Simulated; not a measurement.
C8H18W⁻, that is W(CtBu)Me3 with one electron more. The state is a doublet with charge -1. Geometry PBE-D4/def2-SVP, that of the neutral singlet; atoms count from 1.

Cartesian coordinates in Å:
```
W -1.619 0.412 0.172
C 0.086 -0.022 -0.008
C 1.524 -0.389 -0.166
C 1.965 -1.251 1.039
C 1.702 -1.192 -1.475
C 2.374 0.901 -0.225
H 1.840 -0.695 1.990
H 3.034 -1.537 0.942
H 1.362 -2.179 1.103
H 2.767 -1.477 -1.614
H 1.386 -0.593 -2.353
H 1.095 -2.120 -1.456
H 2.256 1.495 0.704
H 2.069 1.536 -1.080
H 3.450 0.651 -0.343
C -1.587 1.637 1.899
H -2.617 2.004 2.124
H -0.915 2.515 1.773
H -1.212 1.070 2.780
C -2.538 -1.480 0.417
H -3.642 -1.354 0.533
H -2.143 -1.999 1.319
H -2.344 -2.149 -0.449
C -2.019 1.409 -1.652
H -1.813 0.764 -2.534
H -1.376 2.312 -1.757
H -3.088 1.730 -1.684
```

In the def2 sets W takes a core potential; there is no spin–orbit coupling. The highest occupied level of the charge -1 doublet lies above zero (up to 1.70 eV). By energy differences it is unbound by 0.24 eV (vertical, to the charge 0 singlet, at PBE0-D4/def2-TZVP) and held by the finite basis.

Question: Estimate the Mulliken populations from the PBE0/def2-TZVP orbitals of the program.

Answer: 
```tsv
atom	charge (e)	spin (α − β)	d electrons
W1	0.74	1.04	4.19
C2	-0.39	-0.06	–
C3	0.27	0.00	–
C4	-0.36	0.00	–
C5	-0.37	0.00	–
C6	-0.36	0.00	–
H7	0.11	0.00	–
H8	0.06	0.01	–
H9	0.10	0.00	–
H10	0.07	0.00	–
H11	0.11	0.00	–
H12	0.11	0.00	–
H13	0.11	0.00	–
H14	0.10	0.00	–
H15	0.06	0.00	–
C16	-0.71	-0.04	–
H17	0.07	0.00	–
H18	0.11	0.02	–
H19	0.10	0.03	–
C20	-0.77	-0.01	–
H21	0.08	0.00	–
H22	0.12	0.00	–
H23	0.10	0.02	–
C24	-0.76	-0.01	–
H25	0.10	0.02	–
H26	0.12	0.00	–
H27	0.08	0.00	–
```
Mulliken values and Mayer orders depend strongly on the basis.

Question: Where does the spin sit?

Answer: Summed by element: W 1.04, C -0.14, H 0.09, of 1 unpaired in all. Largest on single atoms: W1 1.04, C2 -0.06, C16 -0.04.

Question: And the Mayer bond orders between bonded heavy atoms (over 0.3)?

Answer: W1–C2 2.63 (1.77 Å); W1–C16 0.92 (2.12 Å); W1–C20 0.86 (2.12 Å); W1–C24 0.86 (2.12 Å); C2–C3 0.97 (1.49 Å); C3–C4 0.92 (1.55 Å); C3–C5 0.91 (1.55 Å); C3–C6 0.92 (1.55 Å).
